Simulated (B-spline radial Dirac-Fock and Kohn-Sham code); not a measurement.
**X-ray scattering factor of Fm³²⁺**

System: Fm³²⁺, configuration 1s2 2s2 2p6 3s2 3p6 3d10 4s2 4p6 4d10 4f14 5s2 5p6.

Level of theory: relativistic Hartree-Fock (Dirac-Fock) wave functions, averaged over the configuration; a B-spline atomic structure program. f₀ is the Fourier transform of the spherical electron density, S the Waller-Hartree incoherent function, and s = sin θ/λ.

| s (Å⁻¹) | f₀ | S |
| --- | --- | --- |
| 0 | 68.000 | 0.000 |
| 0.1 | 67.516 | 0.414 |
| 0.11 | 67.415 | 0.500 |
| 0.13 | 67.186 | 0.693 |
| 0.15 | 66.920 | 0.915 |
| 0.18 | 66.455 | 1.299 |
| 0.21 | 65.914 | 1.739 |
| 0.24 | 65.300 | 2.229 |
| 0.28 | 64.374 | 2.949 |
| 0.33 | 63.063 | 3.938 |
| 0.38 | 61.601 | 5.000 |
| 0.45 | 59.348 | 6.565 |
| 0.52 | 56.917 | 8.178 |
| 0.61 | 53.638 | 10.272 |
| 0.71 | 49.933 | 12.585 |
| 0.83 | 45.593 | 15.299 |
| 0.97 | 40.880 | 18.318 |
| 1.13 | 36.108 | 21.475 |
| 1.32 | 31.314 | 24.759 |
| 1.54 | 26.804 | 28.049 |
| 1.8 | 22.634 | 31.515 |
| 2.1 | 19.067 | 35.171 |
| 2.45 | 16.215 | 39.079 |

f₀ starts at the number of electrons, 68, and has fallen to half at s ≈ 1.21 Å⁻¹. The sum of ⟨r²⟩ over the electrons is 6.611 bohr².

Values without a named source are computed, but for edge energies of neutral atoms, which are taken from tables.
